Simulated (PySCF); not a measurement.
Isomers of C6H9OP. The calculation used TDDFT wB97X-D/def2-SVPD, vertical, gas phase, core orbitals frozen in the response in PySCF 2.14.0, density-fitted response routines. Geometries: GFN2-xTB; one conformer of each isolated species. Triplets are in the Tamm–Dancoff approximation.

A. `CC(C)c1occp1`
B. `CP(C)c1ccco1`
C. `C1=CPC=CC1OC`
D. `C#CC[P@@]1(=O)C[C@H]1C`

Lowest singlet levels (six at most, fewer where fewer were computed) with oscillator strengths:

1. 5.45 eV (f 0.358); 6.18 eV (f 0.045); 6.39 eV (f 0.014); 6.72 eV (f 0.055); 6.87 eV (f 0.015); 6.97 eV (f 0.036); T1 3.84 eV
2. 5.76 eV (f 0.040); 5.97 eV (f 0.140); 6.27 eV (f 0.013); 6.42 eV (f 0.005); 6.77 eV (f 0.013); 6.90 eV (f 0.045); T1 4.21 eV
3. 6.50 eV (f 0.010); 6.61 eV (f 0.004); 6.80 eV (f 0.019); 6.83 eV (f 0.015); 6.89 eV (f 0.005); 7.18 eV (f 0.006); T1 5.51 eV
4. 5.31 eV (f 0.182); 6.00 eV (f 0.012); 6.10 eV (f 0.008); 6.20 eV (f 0.000); 6.65 eV (f 0.013); 6.75 eV (f 0.231); T1 3.31 eV

Problem. Match each spectrum to its molecule.

Solution. 1 = B, 2 = C, 3 = D, 4 = A.
- A: S1 at 5.31 eV, HOMO→LUMO (94%); Löwdin shares by element: HOMO carbon 55% or more, phosphorus 26% (atoms not listed hold the other 19%); LUMO carbon 37% or more, phosphorus 35%, oxygen 14%; HOMO -8.29 and LUMO 1.06 eV; point group Cs, 1 of its 6 listed states under f = 0.0005.
- B: S1 at 5.45 eV, HOMO→LUMO (96%); Löwdin shares by element: HOMO carbon 43% or more, phosphorus 29% (atoms not listed hold the other 28%); LUMO carbon 31% or more, oxygen 14%, phosphorus 13% (atoms not listed hold the other 41%); HOMO -7.76 and LUMO 1.69 eV.
- C: S1 at 5.76 eV, HOMO→LUMO+1 (93%); Löwdin shares by element: HOMO phosphorus 38%, carbon 35% or more (atoms not listed hold the other 27%); LUMO carbon 47% or more, phosphorus 14% (atoms not listed hold the other 39%); HOMO -8.44 and LUMO 1.59 eV.
- D: S1 at 6.50 eV, HOMO→LUMO (48%), HOMO→LUMO+3 (13%), HOMO→LUMO+7 (13%); Löwdin shares by element: HOMO oxygen 36%, carbon 32% or more, phosphorus 19%; LUMO carbon 43% or more (atoms not listed hold the other 57%); HOMO -8.92 and LUMO 1.92 eV.
A and B have S1 within 0.15 eV of each other; their strongest listed levels stand at 6.75 eV (f 0.231) and 5.45 eV (f 0.358).

Run times: 4 timed runs behind this (TDDFT wB97X-D/def2-SVPD; inputs of 17 atoms) needed 58 s to 2.3 min of wall time each, on one thread of Arm Neoverse N1 or Arm Neoverse V1 (where recorded). Some hosts were shared with other jobs.
